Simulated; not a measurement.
Program: an electronic-structure code. Geometries: PBE0-D4/def2-TZVP. ΔE: electronic, gas phase. CBS: MP2 limit from def2 TZ/QZ plus the TZ coupled-cluster correction, frozen cores. DFT in def2-TZVPP. HSE06 is defined as in plane-wave codes. For Se outer-core shells are correlated without core-valence functions, which leaves a few kJ/mol of doubt a bond. Scalar relativity is left out up to krypton. One conformer a species, not always the lowest.

Reaction (ligand exchange at a P–Se bond): `P[Se][SiH2][SeH]` + `[NH2][ZnH]` → `P[NH][ZnH]` + `[SeH][SiH2][SeH]`

`P[Se][SiH2][SeH]`:

```xyz
9

P     1.354   -1.612    0.841
Se    0.923   -0.239   -0.917
Si   -1.076    0.429   -0.052
Se   -1.869    2.164   -1.286
H     1.725   -2.747    0.075
H     2.699   -1.204    1.042
H    -0.888    0.794    1.372
H    -2.115   -0.623   -0.173
H    -0.752    3.038   -0.901
```

`[NH2][ZnH]`:

Cartesian coordinates in Å:
```
N -0.752 0.040 -0.362
Zn 0.789 0.051 0.601
H -1.220 -0.834 -0.552
H -0.846 0.639 -1.168
H 2.029 0.104 1.482
```

`P[NH][ZnH]`:

Cartesian coordinates in Å:
```
P 0.698 -0.042 1.399
N -0.167 0.748 0.170
Zn -0.722 0.072 -1.433
H 1.740 -0.687 0.665
H -0.022 -1.268 1.534
H -0.360 1.703 0.424
H -1.168 -0.526 -2.758
```

`[SeH][SiH2][SeH]`:

Z-matrix (Å, degrees):
```
Si
Se 1 2.274
Se 1 2.274 2 114.3
H 1 1.483 2 112.6 3 117.8
H 1 1.483 2 103.5 3 -122.8
H 2 1.469 1 92.9 3 -55.4
H 3 1.469 1 92.9 2 -55.5
```

(1) Is it downhill or uphill in electronic energy at CCSD(T)/CBS, and by how much? (An estimate is asked.)

(2) What do these levels give: LDA (SPW92), revPBE-D4, HSE06, CAM-B3LYP, CCSD/def2-SVP, MP2/def2-QZVPP? (Best estimate.)

Largest T1 diagnostic among the species: 0.016.

Answers

(1) Computed: Uphill: ΔE = +33.6 kJ/mol.

(2) The program gave: LDA (SPW92) 33.4, revPBE-D4 38.9, HSE06 34.2, CAM-B3LYP 22.9, CCSD/def2-SVP 12.5, MP2/def2-QZVPP 36.6 kJ/mol.

At CCSD(T), def2-SVP lies −19.5 kJ/mol from the extrapolated value and def2-TZVPP −4.7 kJ/mol. The D4 term adds +3.5 kJ/mol with B3LYP and +2.0 kJ/mol with PBE0; it sums over pairs of atoms, weighted by their polarisabilities, and B3LYP, whose exchange is more repulsive, gets the larger term.

B3LYP here is the variant with VWN-RPA as its local correlation; programs differ in this.

Wall times of runs on species here (5 to 9 atoms): revPBE-D4/def2-TZVPP single point (4 runs), 0.9 to 12 s each on 2 to 4 threads; PBE-D4/def2-TZVPP single point (4 runs), 1.3 to 16 s each on 2 to 4 threads; PBE0-D4/def2-TZVP relaxation (4 runs), 9 s to 3.4 min each on 2 to 4 threads; CCSD(T)/def2-SVP single point (2 runs), 3.2 to 39 s each on 4 threads; PBE0-D4/def2-TZVP vibrational analysis (4 runs), 24 s to 7.7 min each on 2 to 4 threads; CCSD(T)/def2-TZVPP single point (2 runs), 56 s to 7 min each on 4 threads. They ran on Arm Neoverse V1 or Arm Neoverse V2 (where recorded). Some hosts were shared with other jobs. The program was a development build.
